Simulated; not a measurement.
Species: Db XXIV. Configuration: [Xe] 4f14 5d10 5f(5/2: 3, 7/2: 0) 6s1 (not the ground configuration).

Calculated with a radial shooting solver on a logarithmic mesh with Libxc functionals: Dirac Kohn-Sham, relativistic LDA (MacDonald-Vosko exchange, VWN5 correlation), spin-unpolarised, spherical densities, finite nucleus; Fermi nuclear charge, rms radius 5.96 fm (estimated from 0.836 A^(1/3) + 0.57 fm).

Energy parts (eV):
| part | energy |
|---|---|
| total | -1072045.23 |
| kinetic | 1426870.41 |
| electron-nucleus | -2829700.68 |
| Hartree | 343293.70 |
| exchange-correlation | -12508.66 |

Orbitals (lengths in bohr, moments of r in powers of bohr; r(max) is where P^2 peaks; r(90%) holds 90 % of the orbital's charge):
orbital  occ.  eigenvalue (eV)  r(90%)    r(max)  small-component weight
1s1/2       2        -160254.2  0.0210  0.006266                1.73e-01
2s1/2       2        -32047.53  0.0733   0.03935                4.21e-02
2p1/2       2        -31129.22  0.0625   0.02674                4.24e-02
2p3/2       4        -23697.39  0.0786   0.03749                3.36e-02
3s1/2       2        -8846.725   0.178    0.1121                1.47e-02
3p1/2       2        -8412.448   0.170    0.1027                1.47e-02
3p3/2       4        -6638.447   0.200    0.1236                1.21e-02
3d3/2       4        -5962.141   0.177   0.09388                1.20e-02
3d5/2       6        -5633.047   0.185   0.09921                1.14e-02
4s1/2       2        -2827.216   0.369    0.2478                5.65e-03
4p1/2       2        -2620.718   0.368    0.2423                5.56e-03
4p3/2       4        -2125.112   0.423    0.2813                4.55e-03
4d3/2       4        -1801.943   0.422    0.2670                4.34e-03
4d5/2       6        -1715.898   0.437    0.2775                4.11e-03
4f5/2       6        -1289.321   0.422    0.2284                3.78e-03
4f7/2       8        -1264.445   0.429    0.2328                3.69e-03
5s1/2       2        -1080.508   0.713    0.4948                2.13e-03
5p1/2       2        -990.4478   0.732    0.5012                2.04e-03
5p3/2       4        -846.6929   0.830    0.5724                1.67e-03
5d3/2       4        -711.6412   0.882    0.5920                1.49e-03
5d5/2       6        -688.5300   0.908    0.6118                1.42e-03
6s1/2       1        -537.9626    1.27    0.9215                8.80e-04
5f5/2       3        -524.8019    1.01    0.6491                1.14e-03
5f7/2       0        -519.2269    1.03    0.6583                1.11e-03

The highest occupied level is 5f5/2 at -524.80 eV. The electron density at the nucleus is 1.838e+07 e/bohr^3.

Timing: the calculation behind this took 0.23 s (wall time) on one thread (processor not recorded).
